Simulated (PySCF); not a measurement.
Finite-field polarisability of C⁺ (carbon, charge +1)

[He] 2s2 2p1, 2P determinant. Calculation: PySCF 2.14, in ANO-RCC-VTZP (4s3p2d1f, 30 functions); scalar relativity by spin-free X2C-1e. Frozen: 1s2. Energy changes in a uniform field (μhartree):

| axis | F (au) | HF | MP2 | CCSD | CCSD(T) |
| --- | --- | --- | --- | --- | --- |
| x | 0.0056 | -99.128 | -88.470 | -87.725 | -87.734 |
| x | 0.0112 | -396.483 | -354.068 | -350.952 | -350.984 |
| y | 0.0057 | -98.772 | -93.603 | -90.176 | -90.139 |
| y | 0.0114 | -395.088 | -374.440 | -360.744 | -360.598 |

By symmetry the remaining axis equals x.

(1) Derive α along x at CCSD(T) from the two fields.

(2) And the mean polarisability at each level?

The basis has no added diffuse functions, which lowers α.

Answers

(1) With ΔE = −αF²/2 − γF⁴/24, α = −(16 ΔE(F) − ΔE(2F))/(6F²) = 5.595 bohr³.

(2) The components xx, yy, zz at CCSD(T) are 5.595, 5.549, 5.595, the third axis being equal by symmetry to one of the two computed. Means: HF 6.241, MP2 5.681, CCSD 5.580, CCSD(T) 5.580 bohr³.
